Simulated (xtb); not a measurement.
xtb input (GFN2-xTB):

```bash
xtb mol.xyz --gfn 2 --ohess tight --chrg 0 --uhf 1
```
mol.xyz:
```
10

C      1.78118574     0.59623392     0.11289824
Si     0.51972477    -0.77083490    -0.16190721
B     -1.45696653    -0.27791048    -0.06034451
O     -1.99463044     0.99691171     0.18106093
H      1.68246243     1.35472029    -0.61215495
H      1.66958897     1.11897378     1.09672337
H      2.83706031     0.23649486     0.04475860
H      0.69487079    -1.78254340     0.93633897
H      0.77104407    -1.37069547    -1.44440238
H     -2.96016781     0.95629519     0.15439668
```

Output:

```
           -------------------------------------------------
          |                Calculation Setup                |
           -------------------------------------------------

           -------------------------------------------------
          |                 G F N 2 - x T B                 |
           -------------------------------------------------

        Reference                      10.1021/acs.jctc.8b01176
      * Hamiltonian:
        H0-scaling (s, p, d)           1.850000    2.230000    2.230000
        zeta-weighting                 0.500000
      * Dispersion:
        s8                             2.700000
        a1                             0.520000
        a2                             5.000000
        s9                             5.000000
      * Repulsion:
        kExp                           1.500000    1.000000
        rExp                           1.000000
      * Coulomb:
        alpha                          2.000000
        third order                    shell-resolved
        anisotropic                    true
        a3                             3.000000
        a5                             4.000000
        cn-shift                       1.200000
        cn-exp                         4.000000
        max-rad                        5.000000

          ...................................................
          :                      SETUP                      :
          :.................................................:
          :  # basis functions                  28          :
          :  # atomic orbitals                  27          :
          :  # shells                           15          :
          :  # electrons                        23          :
          :  max. iterations                   250          :
          :  Hamiltonian                  GFN2-xTB          :
          :  restarted?                      false          :
          :  GBSA solvation                  false          :
          :  PC potential                    false          :
          :  electronic temp.          300.0000000     K    :
          :  accuracy                    1.0000000          :
          :  -> integral cutoff          0.2500000E+02      :
          :  -> integral neglect         0.1000000E-07      :
          :  -> SCF convergence          0.1000000E-05 Eh   :
          :  -> wf. convergence          0.1000000E-03 e    :
          :  Broyden damping             0.4000000          :
          :  net charge                          0          :
          :  unpaired electrons                  1          :
          ...................................................

 iter      E             dE          RMSdq      gap      omega  full diag
   1    -12.1732596 -0.121733E+02  0.823E+00    0.79       0.0  T
   2    -12.2278309 -0.545713E-01  0.465E+00    1.06       1.0  T
   3    -12.2156811  0.121498E-01  0.329E+00    0.93       1.0  T
   4    -12.2491938 -0.335126E-01  0.166E+00    1.20       1.0  T
   5    -12.2536209 -0.442713E-02  0.100E+00    1.20       1.0  T
   6    -12.2557061 -0.208522E-02  0.227E-01    1.18       1.0  T
[...]
     1   6 C        6   1 H                                       1.0873761
     1   6 C        7   1 H                                       1.0869212
     2  14 Si       8   1 H                                       1.4793703
     2  14 Si       9   1 H                                       1.4789944
     4   8 O       10   1 H                                       0.9603383 (min)

 * 6 distinct bonds (by element types)

   Z      Z             #   av. dist./Å        max./Å        min./Å
   1 H    6 C           3     1.0872181     1.0873761     1.0869212
   1 H    8 O           1     0.9603383     0.9603383     0.9603383
   5 B    8 O           1     1.3166127     1.3166127     1.3166127
   1 H   14 Si          2     1.4791824     1.4793703     1.4789944
   5 B   14 Si          1     1.9389178     1.9389178     1.9389178
   6 C   14 Si          1     1.9200654     1.9200654     1.9200654

           -------------------------------------------------
          |               Frequency Printout                |
           -------------------------------------------------
 projected vibrational frequencies (cm⁻¹)
eigval :       -0.00    -0.00    -0.00     0.00     0.00     0.00
eigval :       90.42    92.85   126.48   285.16   342.12   560.75
eigval :      580.16   638.24   692.38   723.04   777.89   834.24
eigval :      837.08   915.17  1364.76  1391.33  1497.98  1503.05
eigval :     2112.94  2124.59  3022.17  3022.81  3026.67  3468.43
 reduced masses (amu)
   1: 11.79   2: 17.08   3: 16.93   4: 17.32   5: 15.93   6: 13.83   7:  6.57   8: 12.44
   9:  5.80  10: 15.34  11:  4.89  12:  2.95  13: 13.71  14:  1.78  15:  5.64  16: 13.07
  17:  1.99  18:  3.83  19:  4.89  20:  3.97  21:  3.38  22: 11.82  23:  1.61  24:  1.63
  25:  2.04  26:  1.60  27:  1.95  28:  1.91  29:  1.31  30:  1.86
 IR intensities (km·mol⁻¹)
   1:  0.18   2:  0.64   3:  2.23   4:  0.80   5:  0.33   6:  2.53   7:  1.54   8:  2.46
   9:  2.59  10: 17.78  11:  0.02  12:144.51  13:  1.26  14: 15.94  15: 17.25  16:212.59
  17:150.17  18: 69.33  19:320.47  20:213.01  21: 12.03  22:176.18  23:  0.05  24:  0.21
  25:571.28  26:278.13  27: 53.95  28: 44.37  29: 11.43  30: 20.40
 Raman intensities (Ä⁴*amu⁻¹)
   1:  0.00   2:  0.00   3:  0.00   4:  0.00   5:  0.00   6:  0.00   7:  0.00   8:  0.00
   9:  0.00  10:  0.00  11:  0.00  12:  0.00  13:  0.00  14:  0.00  15:  0.00  16:  0.00
  17:  0.00  18:  0.00  19:  0.00  20:  0.00  21:  0.00  22:  0.00  23:  0.00  24:  0.00
  25:  0.00  26:  0.00  27:  0.00  28:  0.00  29:  0.00  30:  0.00
 output can be read by thermo (or use thermo option).
 writing <g98.out> molden fake output.
 recommended (thermochemical) frequency scaling factor: 1.0
           -------------------------------------------------
          |             Thermodynamic Functions             |
           -------------------------------------------------

cs  symmetry found (for desy threshold:  0.10E+00) used in thermo

          ...................................................
          :                      SETUP                      :
          :.................................................:
          :  # frequencies                          24      :
          :  # imaginary freq.                       0      :
          :  linear?                             false      :
          :  only rotor calc.                    false      :
          :  symmetry                               cs      :
Note: The following floating-point exceptions are signalling: IEEE_UNDERFLOW_FLAG IEEE_DENORMAL
normal termination of xtb
          :  rotational number                       1      :
          :  scaling factor                  1.0000000      :
          :  rotor cutoff                   50.0000000 cm⁻¹ :
          :  imag. cutoff                  -20.0000000 cm⁻¹ :
          :.................................................:

    mode    ω/cm⁻¹     T·S(HO)/kcal·mol⁻¹    T·S(FR)/kcal·mol⁻¹   T·S(vib)
   ------------------------------------------------------------------------
       1     90.42    -1.08851 ( 91.45%)    -0.88062 (  8.55%)    -1.07073
       2     92.85    -1.07308 ( 92.24%)    -0.87279 (  7.76%)    -1.05754
       3    126.48    -0.89412 ( 97.62%)    -0.78133 (  2.38%)    -0.89143
       4    285.16    -0.44798 ( 99.91%)    -0.54066 (  0.09%)    -0.44807
   ------------------------------------------------------------------------

   temp. (K)  partition function   enthalpy   heat capacity  entropy
                                   cal/mol     cal/K/mol   cal/K/mol   J/K/mol
 298.15  VIB   39.1                 2516.255     16.470     15.607
         ROT  0.907E+05              888.752      2.981     25.665
         INT  0.355E+07             3405.008     19.451     41.273
         TR   0.603E+27             1481.254      4.968     38.760
         TOT                        4886.2615    24.4194    80.0331   334.8586

       T/K    H(0)-H(T)+PV         H(T)/Eh          T*S/Eh         G(T)/Eh
   ------------------------------------------------------------------------
    298.15    0.778675E-02    0.762017E-01    0.380263E-01    0.381754E-01
   ------------------------------------------------------------------------

         :::::::::::::::::::::::::::::::::::::::::::::::::::::
         ::                  THERMODYNAMIC                  ::
         :::::::::::::::::::::::::::::::::::::::::::::::::::::
         :: total free energy         -12.118804905455 Eh   ::
         ::.................................................::
         :: total energy              -12.156980324332 Eh   ::
         :: zero point energy           0.068414987067 Eh   ::
         :: G(RRHO) w/o ZPVE           -0.030239568190 Eh   ::
         :: G(RRHO) contrib.            0.038175418877 Eh   ::
         :::::::::::::::::::::::::::::::::::::::::::::::::::::

optimized geometry written to: xtbopt.xyz

           -------------------------------------------------
          | TOTAL ENERGY              -12.156980324332 Eh   |
          | TOTAL ENTHALPY            -12.080778583843 Eh   |
          | TOTAL FREE ENERGY         -12.118804905455 Eh   |
          | GRADIENT NORM               0.000221019612 Eh/α |
          | HOMO-LUMO GAP               1.113810940610 eV   |
           -------------------------------------------------

------------------------------------------------------------------------
------------------------------------------------------------------------
 total:
 SCF:
 ANC optimizer:
 analytical hessian:
```
